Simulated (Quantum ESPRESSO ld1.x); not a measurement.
Results of a calculation; reference values are marked as such.
All-electron atom: Cm IV in [Rn] 5f4 6d1 7s2 (not the ground configuration). Level of theory: scalar-relativistic Kohn-Sham, relativistic LDA (MacDonald-Vosko exchange, VWN5 correlation), spin-unpolarised, spherical densities, point nucleus (ld1.x of Quantum ESPRESSO 7.5).

Normalised radial functions P(r) = r R(r), r in bohr:

| r | 6s |
|---|---|
| 0.001136 | 0.0890 |
| 0.001539 | 0.1050 |
| 0.002103 | 0.1218 |
| 0.00285 | 0.1367 |
| 0.003894 | 0.1471 |
| 0.00532 | 0.1473 |
| 0.00721 | 0.1308 |
| 0.009849 | 0.0890 |
| 0.01335 | 0.0190 |
| 0.01824 | -0.0780 |
| 0.02491 | -0.1754 |
| 0.03376 | -0.2209 |
| 0.04613 | -0.1536 |
| 0.06252 | 0.0409 |
| 0.08541 | 0.2635 |
| 0.1167 | 0.2709 |
| 0.1581 | -0.0508 |
| 0.216 | -0.4068 |
| 0.2928 | -0.2460 |
| 0.4 | 0.3801 |
| 0.5464 | 0.5749 |
| 0.7406 | -0.1126 |
| 1.012 | -0.9353 |
| 1.371 | -1.0158 |
| 1.873 | -0.5478 |
| 2.559 | -0.1551 |
| 3.468 | -0.0223 |
| 4.738 | -0.0012 |
| 6.421 | 0.0000 |
| 8.773 | 0.0000 |

6s: eigenvalue -95.049 eV, 5 radial nodes at r = 0.0143, 0.0593, 0.152, 0.334, 0.714 bohr, <r> = 1.29 bohr, 90 % of the charge inside 1.82 bohr.

The calculation behind this took 1.8 s on one thread (processor not recorded).
